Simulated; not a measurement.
Harmonic frequencies (cm⁻¹) at PBE0-D4/def2-TZVP from the program: 81, 107, 232, 254, 323, 409, 438, 588, 645, 667, 690, 818, 851, 1352, 1836, 2097, 3050, 3156.

(1) Which molecule is it?
A. `BCO`
B. `C#CC(O)S`
C. `[F][GeH]1[CH2][InH]1`
D. `O[P](O)[GeH3]`

## Answers

(1) C.

Wall times of runs on species here: PBE0-D4/def2-TZVP vibrational analysis (4 runs), 49 s to 2.9 min each. They ran on 2 to 4 threads of various Arm Neoverse and Intel Xeon processors (where recorded). Some shared hosts; development build.
